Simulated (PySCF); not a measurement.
Level of theory: PBE0-D3(BJ)/def2-TZVP run with PySCF.

```python
import json, numpy as np
from pyscf import gto, dft
from fastk import lowrank_exchange
atoms = """
O     -1.699347    -0.731206     0.290533
C     -0.680766    -0.145254     0.063923
Si     1.147489    -0.624072     0.201014
H     -0.686585     0.913655    -0.312216
H      1.919209     0.586877    -0.243254
"""
def scf(charge, spin, dm0=None):
    mol = gto.M(atom=atoms, basis='def2-tzvp', ecp={}, charge=charge, spin=spin, verbose=4, max_memory=1680)
    mf = dft.KS(mol, xc='pbe0').density_fit(auxbasis="def2-universal-jkfit")
    mf.disp = 'd3bj'
    mf.grids.level = 3
    mf.conv_tol = 1e-8
    mf.max_cycle = 60
    mf.kernel(dm0)
    if not mf.converged:
        mf = mf.newton().run(mf.mo_coeff, mf.mo_occ).undo_soscf()
    return mf
mf = scf(0, 2)
lowrank_exchange(mf)  # same exchange matrices as the stock routine, built faster for response steps
mo, _, stable, _ = mf.stability(return_status=True)
if not stable:
    mf.kernel(mf.make_rdm1(mo, mf.mo_occ))
e, occ = np.ravel(mf.mo_energy), np.ravel(mf.mo_occ)
ev = 27.211386245988
occupied, empty = np.sort(e[occ > 0]) * ev, np.sort(e[occ == 0]) * ev
print("highest occupied levels (eV):", np.round(occupied[-6:], 3))
print("lowest empty levels (eV):", np.round(empty[:6], 3))
res = dict(converged=bool(mf.converged), energy=mf.e_tot, dispersion=float(mf.get_dispersion()) if mf.do_disp() else 0.0, nlc=bool(mf.do_nlc()), nao=mf.mol.nao, cycles=mf.cycles,
           occupied=occupied[-8:].tolist(), empty=empty[:8].tolist(), dipole=mf.dip_moment().tolist(), s2=float(mf.spin_square()[0]),
           mulliken=mf.mulliken_pop(verbose=3)[1].tolist(), meta_lowdin=mf.mulliken_meta(verbose=3)[1].tolist())
res["spin_pop"] = mf.mulliken_spin_pop(verbose=3)[1].tolist()
json.dump(res, open("result.json", "w"))
```

Output (fastk is a local helper that only speeds up exchange builds; the second block of atomic charges is the meta-Löwdin one):

```
nuclear repulsion = 80.8080407161756
number of shells = 43
number of NR pGTOs = 171
number of NR cGTOs = 111
basis = def2-tzvp
ecp = {}

******** <class 'pyscf.df.df_jk.DFUKS'> ********
method = DFUKS
initial guess = minao
damping factor = 0
level_shift factor = 0
DIIS = <class 'pyscf.scf.diis.CDIIS'>
diis_start_cycle = 1
diis_space = 8
diis_damp = 0
SCF conv_tol = 1e-08
SCF conv_tol_grad = None
SCF max_cycles = 60
direct_scf = False
number electrons alpha = 16  beta = 14
XC library pyscf.dft.libxc version 7.1.2
    S. Lehtola, C. Steigemann, M. J. T. Oliveira, and M. A. L. Marques,  SoftwareX 7, 1–5 (2018)
XC functionals = pbe0
    C. Adamo and V. Barone,  J. Chem. Phys. 110, 6158 (1999)
    M. Ernzerhof and G. E. Scuseria,  J. Chem. Phys. 110, 5029 (1999)
radial grids:
    Treutler-Ahlrichs [JCP 102, 346 (1995); DOI:10.1063/1.469408] (M4) radial grids

becke partition: Becke, JCP 88, 2547 (1988); DOI:10.1063/1.454033
grids dens level: 3
symmetrized grids: False
small_rho_cutoff = 0
tot grids = 67000
******** <class 'pyscf.df.df.DF'> ********
auxbasis = def2-universal-jkfit
Calc dispersion correction with DFTD3.
Parameters: xc=pbe0, version=d3bj, atm=False
init E= -403.915375933761
  alpha nocc = 16  HOMO = -0.184026846073689  LUMO = -0.0616304068889164
  beta  nocc = 14  HOMO = -0.311216022052179  LUMO = -0.200775496440297

WARN: HOMO -0.184026846073689 >= LUMO -0.200775496440297

cycle= 1 E= -403.575063256461  delta_E= 0.34  |g|= 0.545  |ddm|= 1.33
  alpha nocc = 16  HOMO = -0.0993498472877121  LUMO = -0.000472791722321172
  beta  nocc = 14  HOMO = -0.228004088619362  LUMO = -0.136591371248379

WARN: HOMO -0.0993498472877121 >= LUMO -0.136591371248379

cycle= 2 E= -402.262619389613  delta_E= 1.31  |g|= 1.65  |ddm|= 1.82
  alpha nocc = 16  HOMO = -0.22221544535035  LUMO = 0.00111264334173038
  beta  nocc = 14  HOMO = -0.264320367471733  LUMO = -0.149328937243426
  HOMO = -0.22221544535  LUMO = -0.149328937243  gap/eV = 1.98334
cycle= 3 E= -403.711015132363  delta_E= -1.45  |g|= 0.0536  |ddm|= 1.63
  alpha nocc = 16  HOMO = -0.233123627105409  LUMO = 0.00013903667214158
  beta  nocc = 14  HOMO = -0.270367768202512  LUMO = -0.145120478244092
  HOMO = -0.233123627105  LUMO = -0.145120478244  gap/eV = 2.39469
cycle= 4 E= -403.712952585093  delta_E= -0.00194  |g|= 0.0407  |ddm|= 0.113
  alpha nocc = 16  HOMO = -0.231109092167052  LUMO = -0.00321385930082396
  beta  nocc = 14  HOMO = -0.273210120553365  LUMO = -0.140570820366639
  HOMO = -0.231109092167  LUMO = -0.140570820367  gap/eV = 2.46367
cycle= 5 E= -403.714108891774  delta_E= -0.00116  |g|= 0.0201  |ddm|= 0.064
  alpha nocc = 16  HOMO = -0.230899326292129  LUMO = -0.00102101649354483
  beta  nocc = 14  HOMO = -0.272402290249367  LUMO = -0.139357408718174
  HOMO = -0.230899326292  LUMO = -0.139357408718  gap/eV = 2.49098
cycle= 6 E= -403.714399716121  delta_E= -0.000291  |g|= 0.00721  |ddm|= 0.0204
  alpha nocc = 16  HOMO = -0.232052690994405  LUMO = -0.00224595139301834
  beta  nocc = 14  HOMO = -0.274055215895388  LUMO = -0.13863750165236
  HOMO = -0.232052690994  LUMO = -0.138637501652  gap/eV = 2.54196
cycle= 7 E= -403.714548886873  delta_E= -0.000149  |g|= 0.00409  |ddm|= 0.028
  alpha nocc = 16  HOMO = -0.231852835790551  LUMO = -0.00182090101552111
  beta  nocc = 14  HOMO = -0.273830096097406  LUMO = -0.138029597242507
  HOMO = -0.231852835791  LUMO = -0.138029597243  gap/eV = 2.55306
cycle= 8 E= -403.714578808569  delta_E= -2.99e-05  |g|= 0.00248  |ddm|= 0.0111
  alpha nocc = 16  HOMO = -0.23213890896794  LUMO = -0.00178321938786323
  beta  nocc = 14  HOMO = -0.274005049331777  LUMO = -0.138006535092985
  HOMO = -0.232138908968  LUMO = -0.138006535093  gap/eV = 2.56147
cycle= 9 E= -403.714590008094  delta_E= -1.12e-05  |g|= 0.000741  |ddm|= 0.00795
  alpha nocc = 16  HOMO = -0.232128968693021  LUMO = -0.00170506141742705
  beta  nocc = 14  HOMO = -0.274010055366112  LUMO = -0.137863927527186
  HOMO = -0.232128968693  LUMO = -0.137863927527  gap/eV = 2.56508
cycle= 10 E= -403.714591503304  delta_E= -1.5e-06  |g|= 0.000226  |ddm|= 0.00343
  alpha nocc = 16  HOMO = -0.232149888991564  LUMO = -0.00170687083593702
  beta  nocc = 14  HOMO = -0.274039962899408  LUMO = -0.137859108815945
  HOMO = -0.232149888992  LUMO = -0.137859108816  gap/eV = 2.56578
cycle= 11 E= -403.714591673024  delta_E= -1.7e-07  |g|= 0.000141  |ddm|= 0.00105
  alpha nocc = 16  HOMO = -0.232147747619162  LUMO = -0.00169425583929688
  beta  nocc = 14  HOMO = -0.274033981140327  LUMO = -0.137843834757033
  HOMO = -0.232147747619  LUMO = -0.137843834757  gap/eV = 2.56614
cycle= 12 E= -403.714591720316  delta_E= -4.73e-08  |g|= 4.4e-05  |ddm|= 0.000533
  alpha nocc = 16  HOMO = -0.232153342715616  LUMO = -0.00169176247673298
  beta  nocc = 14  HOMO = -0.274041340151264  LUMO = -0.137836659601783
  HOMO = -0.232153342716  LUMO = -0.137836659602  gap/eV = 2.56649
cycle= 13 E= -403.714591731115  delta_E= -1.08e-08  |g|= 2.25e-05  |ddm|= 0.000329
  alpha nocc = 16  HOMO = -0.232151580292367  LUMO = -0.00169191119127253
  beta  nocc = 14  HOMO = -0.274044790978465  LUMO = -0.137833566968218
  HOMO = -0.232151580292  LUMO = -0.137833566968  gap/eV = 2.56652
cycle= 14 E= -403.714591731995  delta_E= -8.8e-10  |g|= 1.25e-05  |ddm|= 5.92e-05
  alpha nocc = 16  HOMO = -0.232152501090431  LUMO = -0.00169116826283873
  beta  nocc = 14  HOMO = -0.274043028596957  LUMO = -0.137834466155142
  HOMO = -0.23215250109  LUMO = -0.137834466155  gap/eV = 2.56652
Extra cycle  E= -403.714591731826  delta_E= 1.7e-10  |g|= 2.66e-05  |ddm|= 2.75e-05
converged SCF energy = -403.714591731826  <S^2> = 2.0080723  2S+1 = 3.0053767
uhf_internal: lowest eigs of H = [0.1099795  0.15009037 0.26079136]
<class 'pyscf.df.df_jk.DFUKS'> wavefunction is stable in the internal stability analysis
highest occupied levels (eV): [-11.438 -11.353  -8.681  -7.457  -7.036  -6.317]
lowest empty levels (eV): [-3.751 -2.984 -1.276 -0.046  0.177  0.917]
Calc dispersion correction with DFTD3.
Parameters: xc=pbe0, version=d3bj, atm=False
Dipole moment(X, Y, Z, Debye):  1.79299,  0.94856, -0.36943
 ** Mulliken atomic charges   ( Nelec_alpha | Nelec_beta ) **
charge of  0O =     -0.21634  (     4.24882      3.96752 )
charge of  1C =      0.04301  (     3.03497      2.92201 )
charge of  2Si =      0.04455  (     7.72696      6.22849 )
charge of  3H =      0.11543  (     0.48290      0.40166 )
charge of  4H =      0.01334  (     0.50634      0.48032 )
 ** Mulliken pop alpha/beta on meta-lowdin orthogonal AOs **
 ** Mulliken atomic charges   ( Nelec_alpha | Nelec_beta ) **
charge of  0O =     -0.31895  (     4.30260      4.01635 )
charge of  1C =      0.06719  (     3.01259      2.92022 )
charge of  2Si =      0.20007  (     7.66005      6.13989 )
charge of  3H =      0.11276  (     0.48542      0.40182 )
charge of  4H =     -0.06107  (     0.53934      0.52173 )
 ** Mulliken Spin Density (per atom)  **
spin density of  0 O =      0.28131
spin density of  1 C =      0.11296
spin density of  2 Si =      1.49847
spin density of  3 H =      0.08124
spin density of  4 H =      0.02603
```

Cost: roughly 40 core-seconds.
